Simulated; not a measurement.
A set of 12 reactions (hydrogenolysis), with CCSD(T)/CBS values in kJ/mol:

```tsv
reaction	ΔE
`[CH3][Ge]([OH])([F])[Cl]` + H₂ → `[CH3][GeH]([OH])[F]` + HCl	66.8
`BOB(F)S` + H₂ → `BOBF` + H₂S	35.6
`C=C[CH2][Al]([Cl])[Cl]` + H₂ → `[CH3][Al]([Cl])[Cl]` + `C=C`	-55.9
`C[Si](F)(Cl)Br` + H₂ → `C[SiH](F)Br` + HCl	84.1
`OCOB[SeH]` + H₂ → `B[SeH]` + `OCO`	88.9
`BC(F)Cl` + H₂ → `FCCl` + BH₃	-3.7
`CC[SiH](O)F` + H₂ → `CC[SiH2]O` + H–F	139.9
`C[O][SbH][SiH3]` + H₂ → `[SiH3][SbH2]` + CH₃OH	-28.1
`[CH3][Al]([OH])[CH2]F` + H₂ → `[CH3][AlH][CH2]F` + H₂O	126.1
`CN[SiH2][AlH2]` + H₂ → `[AlH2][SiH3]` + CH₃NH₂	10.3
`CB(C)CS` + H₂ → `CBCS` + CH₄	-25.1
`F[B](F)[AlH2]` + H₂ → `F[BH][AlH2]` + H–F	151.3
```

Calculated with an electronic-structure code (gas phase, PBE0-D4/def2-TZVP geometries, no zero-point term in ΔE). CBS: MP2 limit from def2 TZ/QZ plus the TZ coupled-cluster correction, frozen cores. This one scheme is used for every species. Functionals use def2-TZVPP. B3LYP here is the variant with VWN-RPA as its local correlation; programs differ in this. Elements past krypton have def2 core potentials. For Br, Ge, Sb, Se outer-core shells are correlated without core-valence functions, which leaves a few kJ/mol of doubt a bond. Scalar relativity is left out up to krypton. Each species was taken in one conformer, which may not be the lowest. Close contacts that the SMILES don't draw, and that count in the energies: Cl···B 2.15 Å in `BC(F)Cl`; S···B 2.35 Å in `CB(C)CS`; S···B 2.15 Å in `CBCS`.

Question: Give the mean, mean absolute and largest difference (level minus CCSD(T)/CBS, kJ/mol) for: PBE-D4, PBE0-D4, B3LYP-D4, ωB97X-V, ωB97M-V, PBE0, B3LYP, MP2/def2-TZVPP, CCSD(T)/def2-TZVPP, HF/def2-QZVPP, MP2/def2-QZVPP, SCS-MP2/def2-QZVPP, HF/CBS(def2), CCSD/CBS(def2). (Estimate.)

Answer: Computed: 
```csv
level,mean,mean absolute,largest
PBE-D4,4.3,6.0,24.2
PBE0-D4,-0.3,4.9,-11.0
B3LYP-D4,2.0,2.7,7.6
ωB97X-V,-0.7,2.3,5.5
ωB97M-V,1.5,2.9,8.2
PBE0,-5.2,6.5,-16.9
B3LYP,-6.8,8.0,-19.3
MP2/def2-TZVPP,4.8,5.1,10.4
CCSD(T)/def2-TZVPP,-1.7,2.3,-8.1
HF/def2-QZVPP,-18.9,19.4,-51.0
MP2/def2-QZVPP,5.9,5.9,10.6
SCS-MP2/def2-QZVPP,0.2,2.5,-8.1
HF/CBS(def2),-18.9,19.4,-51.1
CCSD/CBS(def2),-4.8,4.8,-10.3
```

The largest T1 diagnostic in the set is 0.014, for `C[O][SbH][SiH3]` (customary mark 0.02).

CCSD(T)/CBS is a level of theory with its own doubt, and the functionals carry their triple-zeta basis error, so these figures describe this set and don't rank the functionals.

Wall times of runs on species here (2 to 14 atoms): PBE-D4/def2-TZVPP single point (35 runs), 0.1 to 6.5 s each on 2 to 4 threads; B3LYP-D4/def2-TZVPP single point (35 runs), 0.1 to 12 s each on 2 to 4 threads; wB97X-V/def2-TZVPP single point (35 runs), 0.15 to 15 s each on 2 to 4 threads; wB97M-V/def2-TZVPP single point (35 runs), 0.15 to 29 s each on 2 to 4 threads; MP2/def2-QZVPP single point (21 runs), 4.9 to 52 s each on 2 to 4 threads, plus one NVIDIA H100 GPU for one of the runs; PBE0-D4/def2-TZVP vibrational analysis (30 runs), 0.15 s to 5 min each on 2 to 4 threads, plus one NVIDIA H100 GPU for one of the runs. They ran on various AMD EPYC, Arm Neoverse and Intel Xeon processors (where recorded). Some hosts and some GPUs were shared with other jobs. The program was a development build.
